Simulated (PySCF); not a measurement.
Isomers of C6H10F2O, mass 136.070 u with the commonest isotopes. Theory: PBE0/pcSseg-1 in PySCF (dipole) on a GFN2-xTB geometry, gas phase. One conformer each, none proved a minimum here; rigid rotors.

Question: Order these by rotational constant C, smallest first.
A. `[CH3:1][CH:2]([CH3:3])[C@:4]([CH3:5])([F:6])[C:7](=[O:8])[F:9]` with C1–C2–C4–C5 -53°, C2–C4–C7–O8 -75°
B. `[CH3:1][C@H:2]([F:3])[C:4]([CH3:5])([CH3:6])[C:7](=[O:8])[F:9]` with C1–C2–C4–C5 56°, C2–C4–C7–O8 -10°
C. `[CH3:1][CH2:2][C:3]([F:4])([CH2:5][CH3:6])[C:7](=[O:8])[F:9]` with C1–C2–C3–F4 -59°, C2–C3–C5–C6 179°, C2–C3–C7–O8 61°
D. `[F:1][CH:2]([F:3])[C@@H:4]1[CH2:5][CH2:6][CH2:7][CH2:8][O:9]1` with F1–C2–C4–C5 -74°, C2–C4–C5–C6 -177°, C4–C5–C6–C7 55°, C5–C6–C7–C8 -55°, C6–C7–C8–O9 57°

Answer: D (949.5 MHz), B (1094 MHz), C (1203 MHz), A (1419 MHz).

Question: Order these by radius of gyration √(Σ m r²/M), smallest first.
A. `[F:1][CH:2]([F:3])[C@@H:4]1[CH2:5][CH2:6][CH2:7][CH2:8][O:9]1` with F1–C2–C4–C5 -74°, C2–C4–C5–C6 -177°, C4–C5–C6–C7 55°, C5–C6–C7–C8 -55°, C6–C7–C8–O9 57°
B. `[CH3:1][C@H:2]([F:3])[C:4]([CH3:5])([CH3:6])[C:7](=[O:8])[F:9]` with C1–C2–C4–C5 56°, C2–C4–C7–O8 -10°
C. `[CH3:1][CH:2]([CH3:3])[C@:4]([CH3:5])([F:6])[C:7](=[O:8])[F:9]` with C1–C2–C4–C5 -53°, C2–C4–C7–O8 -75°
D. `[CH3:1][CH2:2][C:3]([F:4])([CH2:5][CH3:6])[C:7](=[O:8])[F:9]` with C1–C2–C3–F4 -59°, C2–C3–C5–C6 179°, C2–C3–C7–O8 61°

Answer: C (1.901 Å), D (1.946 Å), B (1.984 Å), A (2.078 Å).

Question: Order these by out-of-plane moment Σ m c² = (Ia + Ib − Ic)/2, smallest first.
A. `[CH3:1][CH2:2][C:3]([F:4])([CH2:5][CH3:6])[C:7](=[O:8])[F:9]` with C1–C2–C3–F4 -59°, C2–C3–C5–C6 179°, C2–C3–C7–O8 61°
B. `[CH3:1][C@H:2]([F:3])[C:4]([CH3:5])([CH3:6])[C:7](=[O:8])[F:9]` with C1–C2–C4–C5 56°, C2–C4–C7–O8 -10°
C. `[F:1][CH:2]([F:3])[C@@H:4]1[CH2:5][CH2:6][CH2:7][CH2:8][O:9]1` with F1–C2–C4–C5 -74°, C2–C4–C5–C6 -177°, C4–C5–C6–C7 55°, C5–C6–C7–C8 -55°, C6–C7–C8–O9 57°
D. `[CH3:1][CH:2]([CH3:3])[C@:4]([CH3:5])([F:6])[C:7](=[O:8])[F:9]` with C1–C2–C4–C5 -53°, C2–C4–C7–O8 -75°

Answer: C (55.14 u·Å²), B (73.96 u·Å²), A (95.18 u·Å²), D (135.76 u·Å²).

| SMILES | point group | Ia (u·Å²) | Ib (u·Å²) | Ic (u·Å²) | κ | μa (D) | μb (D) | μc (D) |
| --- | --- | --- | --- | --- | --- | --- | --- | --- |
| C[C@H](F)C(C)(C)C(=O)F | C1 | 219.51 | 390.31 | 461.91 | -0.67 | 0.87 | 1.01 | 0.68 |
| FC(F)[C@@H]1CCCCO1 | C1 | 160.28 | 482.25 | 532.26 | -0.91 | 2.50 | 0.18 | 1.04 |
| CCC(F)(CC)C(=O)F | Cs | 265.01 | 345.38 | 420.02 | -0.26 | 0.02 | 2.52 | 0.97 |
| CC(C)[C@](C)(F)C(=O)F | C1 | 274.53 | 353.20 | 356.20 | -0.94 | 2.55 | 1.12 | 0.14 |

Timing: 4 timed runs behind this (PBE0/pcSseg-1 NMR shielding; inputs of 19 atoms) took 27 to 96 s of wall time each, on one thread of Arm Neoverse V1 (where recorded). Some hosts were shared with other jobs, which can slow a run.
